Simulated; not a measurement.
Consider the ligand exchange at the Al–Cl bond: `C[N](C)[AlH][Cl]` + NH₃ → `C[N](C)[AlH][NH2]` + HCl.

Calculated with an electronic-structure code (gas phase, PBE0-D4/def2-TZVP geometries, no zero-point term in ΔE). CCSD(T)/CBS is the MP2 limit (def2-TZVPP, def2-QZVPP) plus CCSD(T) − MP2 in def2-TZVPP, frozen cores. This one scheme is used for every species. Functionals use def2-TZVPP. B3LYP here is the variant with VWN-RPA as its local correlation; programs differ in this. HSE06 is defined as in plane-wave codes. Each species was taken in one conformer, which may not be the lowest.

```json
{"level": "LDA (SPW92)", "ΔE (kcal/mol)": "18.8", "difference from CCSD(T)/CBS": "-1.6"}
{"level": "revPBE-D4", "ΔE (kcal/mol)": "20.1", "difference from CCSD(T)/CBS": "-0.3"}
{"level": "BLYP-D4", "ΔE (kcal/mol)": "19.4", "difference from CCSD(T)/CBS": "-1.0"}
{"level": "r2SCAN-D4", "ΔE (kcal/mol)": "20.8", "difference from CCSD(T)/CBS": "0.4"}
{"level": "B97M-V", "ΔE (kcal/mol)": "21.0", "difference from CCSD(T)/CBS": "0.6"}
{"level": "PBE0-D4", "ΔE (kcal/mol)": "20.9", "difference from CCSD(T)/CBS": "0.5"}
{"level": "B3LYP-D4", "ΔE (kcal/mol)": "19.9", "difference from CCSD(T)/CBS": "-0.5"}
{"level": "r2SCANh-D4", "ΔE (kcal/mol)": "20.9", "difference from CCSD(T)/CBS": "0.5"}
{"level": "r2SCAN0-D4", "ΔE (kcal/mol)": "21.1", "difference from CCSD(T)/CBS": "0.7"}
{"level": "HSE06-D4", "ΔE (kcal/mol)": "20.9", "difference from CCSD(T)/CBS": "0.5"}
{"level": "BHLYP-D4", "ΔE (kcal/mol)": "20.7", "difference from CCSD(T)/CBS": "0.3"}
{"level": "ωB97X-V", "ΔE (kcal/mol)": "20.4", "difference from CCSD(T)/CBS": "0.0"}
{"level": "ωB97M-V", "ΔE (kcal/mol)": "20.3", "difference from CCSD(T)/CBS": "-0.1"}
{"level": "B2PLYP", "ΔE (kcal/mol)": "20.2", "difference from CCSD(T)/CBS": "-0.2"}
{"level": "PBE-QIDH", "ΔE (kcal/mol)": "21.1", "difference from CCSD(T)/CBS": "0.7"}
{"level": "PBE", "ΔE (kcal/mol)": "20.4", "difference from CCSD(T)/CBS": "0.0"}
{"level": "revPBE", "ΔE (kcal/mol)": "20.8", "difference from CCSD(T)/CBS": "0.4"}
{"level": "r2SCAN", "ΔE (kcal/mol)": "20.8", "difference from CCSD(T)/CBS": "0.4"}
{"level": "PBE0", "ΔE (kcal/mol)": "20.9", "difference from CCSD(T)/CBS": "0.5"}
{"level": "B3LYP", "ΔE (kcal/mol)": "19.9", "difference from CCSD(T)/CBS": "-0.5"}
{"level": "r2SCANh", "ΔE (kcal/mol)": "20.9", "difference from CCSD(T)/CBS": "0.5"}
{"level": "r2SCAN0", "ΔE (kcal/mol)": "21.1", "difference from CCSD(T)/CBS": "0.7"}
{"level": "HSE06", "ΔE (kcal/mol)": "21.0", "difference from CCSD(T)/CBS": "0.6"}
{"level": "BHLYP", "ΔE (kcal/mol)": "20.5", "difference from CCSD(T)/CBS": "0.1"}
{"level": "CAM-B3LYP", "ΔE (kcal/mol)": "19.3", "difference from CCSD(T)/CBS": "-1.1"}
{"level": "LC-ωPBE", "ΔE (kcal/mol)": "19.9", "difference from CCSD(T)/CBS": "-0.5"}
{"level": "HF/def2-SVP", "ΔE (kcal/mol)": "22.6", "difference from CCSD(T)/CBS": "2.2"}
{"level": "MP2/def2-SVP", "ΔE (kcal/mol)": "20.8", "difference from CCSD(T)/CBS": "0.4"}
{"level": "CCSD/def2-SVP", "ΔE (kcal/mol)": "20.5", "difference from CCSD(T)/CBS": "0.1"}
{"level": "CCSD(T)/def2-SVP", "ΔE (kcal/mol)": "20.5", "difference from CCSD(T)/CBS": "0.1"}
{"level": "HF/def2-TZVPP", "ΔE (kcal/mol)": "21.7", "difference from CCSD(T)/CBS": "1.3"}
{"level": "MP2/def2-TZVPP", "ΔE (kcal/mol)": "20.5", "difference from CCSD(T)/CBS": "0.1"}
{"level": "SCS-MP2/def2-TZVPP", "ΔE (kcal/mol)": "20.0", "difference from CCSD(T)/CBS": "-0.4"}
{"level": "CCSD/def2-TZVPP", "ΔE (kcal/mol)": "19.8", "difference from CCSD(T)/CBS": "-0.6"}
{"level": "CCSD(T)/def2-TZVPP", "ΔE (kcal/mol)": "19.8", "difference from CCSD(T)/CBS": "-0.6"}
{"level": "HF/def2-QZVPP", "ΔE (kcal/mol)": "21.4", "difference from CCSD(T)/CBS": "1.0"}
{"level": "MP2/def2-QZVPP", "ΔE (kcal/mol)": "20.7", "difference from CCSD(T)/CBS": "0.3"}
{"level": "HF/CBS(def2)", "ΔE (kcal/mol)": "21.4", "difference from CCSD(T)/CBS": "1.0"}
{"level": "MP2/CBS(def2)", "ΔE (kcal/mol)": "21.0", "difference from CCSD(T)/CBS": "0.6"}
{"level": "CCSD/CBS(def2)", "ΔE (kcal/mol)": "20.4", "difference from CCSD(T)/CBS": "0.0"}
{"level": "CCSD(T)/CBS", "ΔE (kcal/mol)": "20.4", "difference from CCSD(T)/CBS": "0"}
```

Largest T1 diagnostic among the species: 0.011.

From BLYP to BHLYP (50 % exact exchange), in def2-TZVPP and without D4, ΔE moves by +1.0 kcal/mol. In def2-TZVPP, CCSD(T) changes the Hartree–Fock value by −1.9 kcal/mol (the triples alone add +0.0 kcal/mol) and MP2 changes it by −1.3 kcal/mol. Leaving LDA and LC-ωPBE aside and taking each functional with its dispersion term where it has one, the values, not all of them listed here, spread over 1.7 kcal/mol, from CAM-B3LYP-D4 to PBE-QIDH. LDA lies −1.6 kcal/mol from PBE without D4.

CCSD(T)/CBS has its own doubt, a few kJ/mol and more with outer-core shells, so smaller differences from it don't rank the levels.

Wall-clock times of runs on species here (2 to 14 atoms): revPBE-D4/def2-TZVPP single point (4 runs), 0.2 to 1.9 s each on 2 to 4 threads; CAM-B3LYP-D4/def2-TZVPP single point (4 runs), 0.25 to 3.6 s each on 2 to 4 threads; B3LYP-D4/def2-TZVPP single point (4 runs), 0.25 to 4.6 s each on 2 to 4 threads; r2SCANh-D4/def2-TZVPP single point (4 runs), 0.6 to 4.9 s each on 2 to 4 threads; CCSD(T)/def2-QZVPP single point (2 runs), 0.95 to 10 s each on 2 threads; PBE0-D4/def2-TZVP vibrational analysis (4 runs), 1.5 s to 2.5 min each on 2 to 4 threads. They ran on various AMD EPYC, Arm Neoverse and Intel Xeon processors (where recorded). Some hosts were shared with other jobs. The program was a development build.
